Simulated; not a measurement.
Reactions of BrH$_{3}$OSiSn, SMILES `[SiH3][O][Sn][Br]`.

Calculated with an electronic-structure code (gas phase, PBE0-D4/def2-TZVP geometries, no zero-point term in ΔE). CBS: MP2 limit from def2 TZ/QZ plus the TZ coupled-cluster correction, frozen cores. This one scheme is used for every species. def2 core potentials past Kr. For Br, Se, Sn outer-core shells are correlated without core-valence functions, which leaves a few kJ/mol of doubt a bond. Scalar relativity is left out up to krypton. One conformer a species, not always the lowest.

```json
{"reaction": "`[SiH3][O][Sn][Br]` + NH₃ → `[NH2][Sn][O][SiH3]` + HBr", "CCSD/CBS(def2) (kcal/mol)": "27.2", "HF/CBS(def2) (kcal/mol)": "29.2", "CCSD(T)/CBS(def2) (kcal/mol)": "26.8"}
{"reaction": "`[SiH3][O][Sn][Br]` + `[F][Zn][Cl]` → `[F][Sn][O][SiH3]` + `[Cl][Zn][Br]`", "CCSD/CBS(def2) (kcal/mol)": "-10.0", "HF/CBS(def2) (kcal/mol)": "-11.9", "CCSD(T)/CBS(def2) (kcal/mol)": "-9.7"}
{"reaction": "`[SiH3][O][Sn][Br]` + CH₃SH → `C[S][Sn][O][SiH3]` + HBr", "CCSD/CBS(def2) (kcal/mol)": "14.6", "HF/CBS(def2) (kcal/mol)": "18.7", "CCSD(T)/CBS(def2) (kcal/mol)": "13.4"}
{"reaction": "`[SiH3][O][Sn][Br]` → `[OH][Sn][Br]` + `[SiH2]`", "CCSD/CBS(def2) (kcal/mol)": "83.0", "HF/CBS(def2) (kcal/mol)": "83.6", "CCSD(T)/CBS(def2) (kcal/mol)": "83.5"}
{"reaction": "`[SiH3][O][Sn][Br]` + `CSC[SiH3]` → `C[S][Sn][Br]` + `[SiH3]CO[SiH3]`", "CCSD/CBS(def2) (kcal/mol)": "13.7", "HF/CBS(def2) (kcal/mol)": "12.8", "CCSD(T)/CBS(def2) (kcal/mol)": "13.4"}
{"reaction": "`[SiH3][O][Sn][Br]` + H₂O → `[OH][Sn][Br]` + `O[SiH3]`", "CCSD/CBS(def2) (kcal/mol)": "7.6", "HF/CBS(def2) (kcal/mol)": "6.7", "CCSD(T)/CBS(def2) (kcal/mol)": "7.6"}
{"reaction": "`[SiH3][O][Sn][Br]` + H₂O → `[OH][Sn][O][SiH3]` + HBr", "CCSD/CBS(def2) (kcal/mol)": "20.0", "HF/CBS(def2) (kcal/mol)": "21.3", "CCSD(T)/CBS(def2) (kcal/mol)": "19.5"}
{"reaction": "`[SiH3][O][Sn][Br]` + `NC[SeH]` → `NC[Se][SiH3]` + `[OH][Sn][Br]`", "CCSD/CBS(def2) (kcal/mol)": "11.2", "HF/CBS(def2) (kcal/mol)": "16.6", "CCSD(T)/CBS(def2) (kcal/mol)": "10.2"}
{"reaction": "`[SiH3][O][Sn][Br]` + H–F → `[F][Sn][Br]` + `O[SiH3]`", "CCSD/CBS(def2) (kcal/mol)": "-2.2", "HF/CBS(def2) (kcal/mol)": "-5.6", "CCSD(T)/CBS(def2) (kcal/mol)": "-1.6"}
{"reaction": "`[SiH3][O][Sn][Br]` + `N[SiH](O)[SiH3]` → `O[SiH]([SiH3])N[SiH3]` + `[OH][Sn][Br]`", "CCSD/CBS(def2) (kcal/mol)": "14.9", "HF/CBS(def2) (kcal/mol)": "18.3", "CCSD(T)/CBS(def2) (kcal/mol)": "14.2"}
```

Largest T1 diagnostic: 0.016, for `[OH][Sn][O][SiH3]`.

Wall times of runs on species here (2 to 14 atoms): PBE0-D4/def2-TZVP relaxation (23 runs), 0.76 s to 1.8 min each on 2 to 4 threads, plus one NVIDIA H100 GPU for 2 of the runs; PBE0-D4/def2-TZVP vibrational analysis (20 runs), 0.8 s to 2.8 min each on 2 to 4 threads. They ran on various AMD EPYC, Arm Neoverse and Intel Xeon processors (where recorded). Some hosts and some GPUs were shared with other jobs. The program was a development build.
